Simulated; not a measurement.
`N#CB(N)O` and `NB(O)[SiH2]F` differ in one atom or group.

PBE0-D4/def2-TZVP geometries, multiplicity 1. Each molecule was computed in one conformer, which needn't be the lowest.

| property | `N#CB(N)O` |
| --- | --- |
| size of the dipole moment (PBE/def2-TZVPP) / D | 3.18 |
| LUMO energy (PBE/def2-TZVPP) / eV | -1.72 |
| LUMO energy (ωB97M-V/def2-TZVPP) / eV | 1.43 |
| HOMO–LUMO gap (PBE0/def2-TZVPP) / eV | 7.84 |
| HOMO energy (ωB97M-V/def2-TZVPP) / eV | -10.96 |
| size of the dipole moment (B3LYP/def2-TZVPP) / D | 3.11 |

Task: Give the same properties after the change, and the shifts. (Best estimate.)

Result: The calculation gave: 
| property | `NB(O)[SiH2]F` | shift |
| --- | --- | --- |
| size of the dipole moment (PBE/def2-TZVPP) / D | 2.05 | -1.13 |
| LUMO energy (PBE/def2-TZVPP) / eV | -1.03 | 0.69 |
| LUMO energy (ωB97M-V/def2-TZVPP) / eV | 1.48 | 0.05 |
| HOMO–LUMO gap (PBE0/def2-TZVPP) / eV | 7.85 | 0.01 |
| HOMO energy (ωB97M-V/def2-TZVPP) / eV | -10.22 | 0.74 |
| size of the dipole moment (B3LYP/def2-TZVPP) / D | 2.08 | -1.03 |

Dipoles are sizes alone; their direction can turn.

B3LYP here is the variant with VWN-RPA as its local correlation; programs differ in this.

Positive LUMOs are unbound, so they and the gaps depend on the basis.

Wall-clock times of runs on species here (8 to 10 atoms): PBE0-D4/def2-TZVPP single point (2 runs), 2.5 to 2.7 s each on 2 to 4 threads; B97M-V/def2-TZVPP single point, 7.5 s on 2 threads; PBE0-D4/def2-TZVP relaxation (2 runs), 26 to 28 s each on 2 to 4 threads; PBE0-D4/def2-TZVP vibrational analysis, 1.7 min on 2 threads. The processor was Arm Neoverse V1. The hosts were shared, and the program was a development build.
